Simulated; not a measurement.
Reaction (formal loss of a carbene): `C[SiH](N)C=N` → `[CH2]` (triplet) + `N=C[SiH2]N`

Isolated molecules relaxed with PBE0-D4/def2-TZVP; ΔE leaves out vibrations. CCSD(T)/CBS is the MP2 limit (def2-TZVPP, def2-QZVPP) plus CCSD(T) − MP2 in def2-TZVPP, frozen cores. This one scheme is used for every species. DFT in def2-TZVPP. Triplets are unrestricted, without spin–orbit coupling. Each species was taken in one conformer, which may not be the lowest.

```csv
level,ΔE (kJ/mol)
revPBE-D4,480.4
B2PLYP,475.3
BLYP,461.9
r2SCAN,465.1
r2SCANh,463.2
RPA@PBE/def2-TZVPP,462.4
HF/def2-QZVPP,330.1
MP2/CBS(def2),501.9
```

(1) What does CCSD(T)/CBS give? (Best estimate.)

Largest T1 diagnostic among the species: 0.012.

## Answers

(1) The calculation gave: +486.7 kJ/mol. The listed levels differ from it by -6.3, -11.4, -24.8, -21.6, -23.5, -24.3, -156.6, 15.2 kJ/mol.

From BLYP to BHLYP (50 % exact exchange), in def2-TZVPP and without D4, ΔE moves by −4.4 kJ/mol. At CCSD(T), def2-SVP lies −30.6 kJ/mol from the extrapolated value and def2-TZVPP −12.8 kJ/mol. Leaving LDA and LC-ωPBE aside and taking each functional with its dispersion term where it has one, the values, not all of them listed here, spread over 32.8 kJ/mol, from r2SCAN0-D4 to ωB97X-V. LDA lies +75.9 kJ/mol from PBE without D4.

CCSD(T)/CBS has its own doubt, a few kJ/mol and more with outer-core shells, so smaller differences from it don't rank the levels.

Wall-clock times of runs on species here (3 to 13 atoms): revPBE-D4/def2-TZVPP single point (3 runs), 0.46 to 2.3 s each; CCSD(T)/def2-SVP single point (3 runs), 0.46 to 6 s each; wB97X-V/def2-TZVPP single point (3 runs), 0.96 to 9 s each; PBE0-D4/def2-TZVP vibrational analysis (3 runs), 1.9 s to 2.8 min each. They ran on 2 to 4 threads of AMD EPYC 7R13 or Arm Neoverse V2. The hosts were shared, so the times are rough. The program was a development build.
